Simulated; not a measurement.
Two members of one family (Series BeMeX), computed with an electronic-structure code in the gas phase. The two geometries come from different levels. Binding counts from free atoms in the multiplicity of their measured ground term, without zero-point energy. A dash marks a value that wasn't run or was left out as unsound. The structures are stationary points that may keep the symmetry of their start. Remarks come from the PBE and PBE0 runs and from stability tests at other levels; not every state was tested. HOMO above LUMO (over both spins in singlets and doublets, within one spin in higher multiplets; at PBE or PBE0), or a gap under 0.15 eV within one spin, warns that the state may not be the lowest or that an electron is smeared out.

First: BeMe(SeMe) (singlet, charge 0, r2SCAN-D4/def2-SVP geometry).

| atom | x (Å) | y (Å) | z (Å) |
| --- | --- | --- | --- |
| Be1 | -0.664 | 0.651 | -0.208 |
| C2 | 0.020 | 2.078 | -0.756 |
| H3 | 0.499 | 1.973 | -1.746 |
| H4 | 0.790 | 2.474 | -0.070 |
| H5 | -0.736 | 2.878 | -0.863 |
| Se6 | -1.505 | -1.081 | 0.467 |
| C7 | 0.179 | -2.089 | 0.748 |
| H8 | 0.686 | -2.273 | -0.207 |
| H9 | -0.114 | -3.049 | 1.191 |
| H10 | 0.845 | -1.562 | 1.443 |

```csv
level,HOMO (eV),LUMO (eV),gap (eV),vertical IE (eV),binding per atom (eV)
r2SCAN-D4/def2-TZVP,-5.75,-1.29,4.46,8.79,3.61
B3LYP-D4/6-31G,-6.25,-0.72,5.53,–,3.56
PBE0-D4/def2-SVP,-6.55,-0.74,5.81,–,3.62
PBE0-D4/def2-TZVP,-6.61,-0.77,5.84,8.80,3.61
BHLYP-D4/def2-TZVP,-7.54,0.08,7.62,–,3.52
```

Remarks: gap within one spin near zero at PBE or PBE0 (+1 doublet).

Second: BeMe(OMe) (singlet, charge 0, r2SCAN-D4/def2-TZVP geometry).

```xyz
10

Be    0.385    0.025   -0.413
C     1.535    0.107   -1.647
H     2.432   -0.474   -1.413
H     1.864    1.134   -1.835
H     1.147   -0.279   -2.595
O    -0.561   -0.040    0.601
C    -1.502   -0.105    1.613
H    -1.072   -0.549    2.517
H    -2.360   -0.715    1.308
H    -1.869    0.897    1.866
```

Question: What does the change do? Estimate second minus first.

Answer: 
```
              level  Δ HOMO (eV)  Δ LUMO (eV)  Δ gap (eV)  Δ vertical IE (eV)  Δ binding per atom (eV)
r2SCAN-D4/def2-TZVP        -1.26         1.40        2.65                1.33                     0.29
     B3LYP-D4/6-31G        -1.53         2.26        3.79                   –                     0.29
   PBE0-D4/def2-SVP        -1.68         1.40        3.08                   –                     0.30
  PBE0-D4/def2-TZVP        -1.63         0.86        2.49                1.62                     0.29
 BHLYP-D4/def2-TZVP        -2.05         0.39        2.45                   –                     0.28
```

Remarks: gap within one spin near zero at PBE or PBE0 (+1 doublet).

Wall times with 10 atoms in the input: B3LYP-D4/6-31G single point (2 runs), 0.7 to 1.3 s each; PBE0-D4/def2-SVP single point (2 runs), 1 to 1.7 s each; BHLYP-D4/def2-TZVP single point (2 runs), 2.3 to 3 s each; PBE0-D4/def2-TZVP single point (6 runs), 2.7 to 9.5 s each; r2SCAN-D4/def2-TZVP single point (6 runs), 2.4 to 13 s each; r2SCAN-D4/def2-TZVP relaxation, 7.5 s; r2SCAN-D4/def2-SVP relaxation, 20 s. They ran on 4 threads of AMD EPYC 7R43 or Arm Neoverse V1. Launch command: `dft run in.yaml --threads 4 --pin off --events-out ev --progress --plain --max-ram 3916MiB`. Each time covers all that its run computed. The hosts were shared, and the program was a development build.
